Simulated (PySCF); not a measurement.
HNaO, charge +1, doublet, geometry from GFN2-xTB (such geometries of metal compounds can be far from the true shape) (a state made from the parent by changing its charge; the spin is typed, not shown lowest).

Input for PySCF:
```python
from pyscf import gto, scf, dft

mol = gto.Mole()
mol.atom = '''
    Na   -0.00000000   -0.00000000   -0.98015460
    O     0.00000000    0.00000000    1.08981044
    H     0.00000000    0.00000000    2.06321711
'''
mol.basis = 'cc-pvdz'
mol.charge = 1
mol.spin = 1
mol.verbose = 4
mol.build()

mf = dft.UKS(mol)
mf.xc = 'b3lyp'
mf = mf.density_fit(auxbasis='def2-universal-jkfit')
mf.kernel()
```

What does this run give for the nuclear repulsion energy, total energy, number of basis functions?


The nuclear repulsion energy is 28.7585 Eh and the total energy comes out as -237.858486 Ha. The number of basis functions is 37.

These values belong to the state on which the SCF converged, which isn't shown to be the lowest.
